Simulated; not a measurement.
Fl, 114 electrons, occupied as [Rn] 5f14 6d9.75 7s2 7p2.25 (fractional occupations, a model configuration).

All-electron calculation, scalar-relativistic Kohn-Sham, PBE, spin-polarised, spherical densities, finite nucleus; open shells are filled with parallel spins first (spin-orbit coupling, left out, can overturn this in heavy ions); Fermi nuclear charge, rms radius 6.1 fm (estimated from 0.836 A^(1/3) + 0.57 fm). Program: a radial shooting solver on a logarithmic mesh with Libxc functionals.

Energy parts (eV):
total: -1339635.67
kinetic: 1802132.78
electron-nucleus: -3596032.73
Hartree: 473486.38
exchange-correlation: -19222.11

Orbitals (lengths in bohr, moments of r in powers of bohr; r(max) is where P^2 peaks; r(90%) holds 90 % of the orbital's charge):
| orbital | occ. | eigenvalue (eV) | <r> | <r^2> | r(max) | r(90%) |
|---|---|---|---|---|---|---|
| 1s up | 1 | -201828.9 | 0.009469 | 0.0001318 | 0.005008 | 0.0181 |
| 1s down | 1 | -201828.8 | 0.009469 | 0.0001318 | 0.005008 | 0.0181 |
| 2s up | 1 | -41463.21 | 0.03979 | 0.001911 | 0.03307 | 0.0631 |
| 2s down | 1 | -41463.19 | 0.03979 | 0.001911 | 0.03307 | 0.0631 |
| 2p up | 3 | -30733.54 | 0.04059 | 0.002035 | 0.03107 | 0.0669 |
| 2p down | 3 | -30733.52 | 0.04059 | 0.002035 | 0.03107 | 0.0669 |
| 3s up | 1 | -11164.28 | 0.1042 | 0.01249 | 0.09615 | 0.154 |
| 3s down | 1 | -11164.27 | 0.1042 | 0.01249 | 0.09615 | 0.154 |
| 3p up | 3 | -8309.659 | 0.1145 | 0.01526 | 0.1054 | 0.172 |
| 3p down | 3 | -8309.647 | 0.1145 | 0.01526 | 0.1054 | 0.172 |
| 3d up | 5 | -6641.334 | 0.1059 | 0.01310 | 0.08758 | 0.164 |
| 3d down | 5 | -6641.320 | 0.1059 | 0.01310 | 0.08758 | 0.164 |
| 4s up | 1 | -3219.884 | 0.2221 | 0.05575 | 0.2134 | 0.318 |
| 4s down | 1 | -3219.865 | 0.2221 | 0.05575 | 0.2134 | 0.318 |
| 4p up | 3 | -2297.136 | 0.2511 | 0.07157 | 0.2406 | 0.361 |
| 4p down | 3 | -2297.117 | 0.2511 | 0.07157 | 0.2406 | 0.361 |
| 4d up | 5 | -1662.971 | 0.2595 | 0.07731 | 0.2436 | 0.381 |
| 4d down | 5 | -1662.951 | 0.2595 | 0.07731 | 0.2436 | 0.381 |
| 4f up | 7 | -1083.269 | 0.2458 | 0.06955 | 0.2049 | 0.373 |
| 4f down | 7 | -1083.250 | 0.2458 | 0.06955 | 0.2049 | 0.373 |
| 5s up | 1 | -851.9805 | 0.4370 | 0.2136 | 0.4243 | 0.614 |
| 5s down | 1 | -851.9400 | 0.4371 | 0.2136 | 0.4243 | 0.614 |
| 5p up | 3 | -543.6052 | 0.5083 | 0.2898 | 0.4888 | 0.718 |
| 5p down | 3 | -543.5694 | 0.5083 | 0.2897 | 0.4888 | 0.718 |
| 5d up | 5 | -311.0893 | 0.5719 | 0.3700 | 0.5370 | 0.822 |
| 5d down | 5 | -311.0490 | 0.5718 | 0.3700 | 0.5370 | 0.822 |
| 5f up | 7 | -99.4754 | 0.6724 | 0.5237 | 0.5881 | 1.01 |
| 5f down | 7 | -99.4137 | 0.6722 | 0.5234 | 0.5881 | 1.01 |
| 6s up | 1 | -163.4171 | 0.8826 | 0.8670 | 0.8345 | 1.24 |
| 6s down | 1 | -163.2978 | 0.8825 | 0.8668 | 0.8344 | 1.24 |
| 6p up | 3 | -78.5120 | 1.105 | 1.365 | 1.015 | 1.57 |
| 6p down | 3 | -78.3451 | 1.104 | 1.362 | 1.015 | 1.57 |
| 6d up | 5 | -18.0564 | 1.543 | 2.739 | 1.293 | 2.30 |
| 6d down | 4.75 | -17.6493 | 1.528 | 2.678 | 1.290 | 2.27 |
| 7s up | 1 | -16.3249 | 2.165 | 5.276 | 1.884 | 3.14 |
| 7s down | 1 | -15.4063 | 2.138 | 5.146 | 1.867 | 3.10 |
| 7p up | 2.25 | -3.9262 | 3.474 | 13.94 | 2.809 | 5.25 |
| 7p down | 0 | -2.5900 | 3.473 | 13.99 | 2.788 | 5.26 |

The highest occupied level is 7p up at -3.926 eV. Summed over all electrons, <r^2> = 93.86 bohr^2, which gives a Langevin (diamagnetic) susceptibility term of -74.3 x 10^-6 cm^3/mol. The electron density at the nucleus is 4.888e+07 e/bohr^3 (large components only). The density falls to 0.001 e/bohr^3 at r = 4.86 bohr.

Cost: the calculation behind this needed 0.58 s (wall time) on one thread (processor not recorded).
